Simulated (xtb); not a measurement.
Intended: H2Al2Br4O2, singlet, geometry from GFN2-xTB (such geometries of metal compounds can be far from the true shape), xtb 6.7.1 with GFN2-xTB with ALPB(water).

Input for xtb:
```
$ xtb mol.xyz --gfn 2 --alpb water --json

# file mol.xyz
10

Al     1.38701009     0.11233552    -0.00946622
Al    -1.38701009    -0.11233552     0.00946622
O     -0.09847626     1.21491156    -0.01160430
H     -0.17618393     2.17359896    -0.02076126
Br     2.46872936     0.21877286     1.95431315
Br     2.44502965     0.17919805    -1.98784913
O      0.09847626    -1.21491156     0.01160430
H      0.17618393    -2.17359896     0.02076126
Br    -2.44502965    -0.17919805     1.98784913
Br    -2.46872936    -0.21877286    -1.95431315

# file .CHRG
1
```

Output, abridged:

```
   ID    Z sym.   atoms
    1   13 Al     1, 2
    2    8 O      3, 7
    3    1 H      4, 8
    4   35 Br     5, 6, 9, 10

           -------------------------------------------------
          |                Calculation Setup                |
           -------------------------------------------------

           -------------------------------------------------
          |                 G F N 2 - x T B                 |
           -------------------------------------------------

      * Solvation model:               ALPB
        Solvent                        water
        Parameter file                 internal GFN2-xTB/ALPB
        Dielectric constant                8.0200E+01
        Reference state                gsolv [1 M gas/solution]
        Free energy shift                  1.0808E-03 Eh       6.7819E-01 kcal/mol
        Temperature                        2.9815E+02 K
        Density                            1.0000E+00 kg/L
        Solvent mass                       1.8000E+01 g/mol
        Interaction kernel             P16
        Born radius scaling (c1)           1.4744E+00
        Born radii integrator          GBOBC
        Born offset                        0.0000E+00 a0       0.0000E+00 AA
        H-bond correction              true
        Ion screening                  false
        Surface tension                    1.0000E-05 Eh       1.5569E+01 dyn/cm
        Grid points                               230 per atom

          ...................................................
          :                      SETUP                      :
          :.................................................:
          :  # basis functions                  70          :
          :  # atomic orbitals                  64          :
          :  # shells                           24          :
          :  # electrons                        47          :
          :  max. iterations                   250          :
          :  Hamiltonian                  GFN2-xTB          :
          :  restarted?                      false          :
          :  GBSA solvation                   true          :
          :  PC potential                    false          :
          :  electronic temp.          300.0000000     K    :
          :  accuracy                    1.0000000          :
          :  -> integral cutoff          0.2500000E+02      :
          :  -> integral neglect         0.1000000E-07      :
[...]
         :: total energy             -27.758111202491 Eh    ::
[...]
     6  35 Br       0.794    -0.008   184.816    21.918
     7   8 O        2.258    -0.769    29.510     7.337
     8   1 H        0.805     0.590     0.250     0.786
     9  35 Br       0.794    -0.008   184.816    21.918
    10  35 Br       0.794    -0.008   184.816    21.918

 Mol. C6AA /au·bohr⁶  :       7065.073583
 Mol. C8AA /au·bohr⁸  :     436571.467999
 Mol. α(0) /au        :        141.831845

Wiberg/Mayer (AO) data.
largest (>0.10) Wiberg bond orders for each atom

 ---------------------------------------------------------------------------
     #   Z sym  total        # sym  WBO       # sym  WBO       # sym  WBO
 ---------------------------------------------------------------------------
     1  13 Al   3.571 --     6 Br   1.102     5 Br   1.102     3 O    0.644
                             7 O    0.644
     2  13 Al   3.571 --    10 Br   1.102     9 Br   1.102     7 O    0.644
                             3 O    0.644
     3   8 O    2.025 --     2 Al   0.644     1 Al   0.644     4 H    0.619
     4   1 H    0.652 --     3 O    0.619
     5  35 Br   1.303 --     1 Al   1.102     6 Br   0.113
     6  35 Br   1.303 --     1 Al   1.102     5 Br   0.113
     7   8 O    2.025 --     2 Al   0.644     1 Al   0.644     8 H    0.619
     8   1 H    0.652 --     7 O    0.619
     9  35 Br   1.303 --     2 Al   1.102    10 Br   0.113
    10  35 Br   1.303 --     2 Al   1.102     9 Br   0.113
 ---------------------------------------------------------------------------

Topologies differ in total number of bonds
Writing topology from bond orders to xtbtopo.mol

molecular dipole:
                 x           y           z       tot (Debye)
 q only:       -0.000      -0.000       0.000
   full:       -0.000      -0.000       0.000       0.000
molecular quadrupole (traceless):
                xx          xy          yy          xz          yz          zz
 q only:        3.247      -0.354       7.579      -0.081      -0.183     -10.826
  q+dip:       -1.136      -1.528      17.581      -0.077      -0.332     -16.445
   full:        2.852      -1.295      18.710      -0.134      -0.397     -21.562

           -------------------------------------------------
          | TOTAL ENERGY              -27.758111202491 Eh   |
          | GRADIENT NORM               0.089782059694 Eh/α |
          | HOMO-LUMO GAP               5.601776101782 eV   |
           -------------------------------------------------

normal termination of xtb
```

Problem. Find the mistake and give the fix.

Solution. A .CHRG file left from another job sets the charge, as no --chrg was typed. The run ends without an error, but with the wrong result: -27.75811 Eh against -28.14047 Eh for the correct input (239.9 kcal/mol). Signs: gap 5.60 eV in place of 5.46 eV; gradient norm 0.090 Eh/bohr in place of 0.030 Eh/bohr. Mend: delete the file or type --chrg.
```diff
-$ xtb mol.xyz --gfn 2 --alpb water --json
+$ xtb mol.xyz --gfn 2 --chrg 0 --uhf 0 --alpb water --json
-# file .CHRG
-1
-
```
